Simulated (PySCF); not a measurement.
C₄H₆FIn, SMILES C=[CH][In]([F])[CH]=C.

Geometry optimised at PBE-D3(BJ)/def2-SVP. The def2 effective core potentials stand for the cores of In; spin–orbit coupling is left out. One conformer was computed; it need not be the lowest.

Two levels are set side by side: PBE/def2-TZVP (PySCF) and B3LYP/def2-TZVP (PySCF). Same geometry, gas phase. Differences are taken from unrounded values.

| quantity | PBE |
|---|---|
| orbital gap (eV) | 4.08 |
| highest occupied level (eV) | -6.61 |
| lowest empty level (eV) | -2.53 |
| dipole moment (D) | 3.46 |
| mean polarisability (bohr³) | 88.2 |

Task: These are the PBE values. What does B3LYP give? (Estimate from the structure and the level; the computed values follow.)

Result: 
| quantity | B3LYP | PBE minus B3LYP |
|---|---|---|
| orbital gap (eV) | 5.68 | -1.60 |
| highest occupied level (eV) | -7.66 | 1.05 |
| lowest empty level (eV) | -1.98 | -0.55 |
| dipole moment (D) | 3.63 | -0.17 |
| mean polarisability (bohr³) | 86.0 | 2.2 |

PBE's occupied levels lie high since its potential decays too fast outside the molecule; exact exchange lowers them and widens the gap. Differences between two approximate levels are no errors against the true value.

Rough cost on one machine, each run with all the roots and properties that it gave: B3LYP against PBE within a factor of 2.
